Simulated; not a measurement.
Results of a calculation; reference values are marked as such.
Species: As. Configuration: [Ar] 3d10 4s2 4p3. Level of theory: non-relativistic Kohn-Sham, r2SCAN, spin-polarised, spherical densities, point nucleus; open shells are filled with parallel spins first; meta-GGA in the generalised Kohn-Sham scheme (a radial shooting solver on a logarithmic mesh with Libxc functionals).

X-ray form factor f0, the Fourier transform of the density (f0(0) = 33):

| sin(theta)/lambda (1/angstrom) | f0 (electrons) |
|---|---|
| 0.05 | 32.288 |
| 0.1 | 30.503 |
| 0.15 | 28.322 |
| 0.2 | 26.216 |
| 0.25 | 24.335 |
| 0.3 | 22.654 |
| 0.4 | 19.644 |
| 0.5 | 16.912 |
| 0.6 | 14.465 |
| 0.8 | 10.681 |
| 1 | 8.341 |
| 1.25 | 6.755 |
| 1.5 | 5.855 |
| 2 | 4.543 |

Timing: the calculation behind this took 0.27 s of wall time on one thread (processor not recorded).
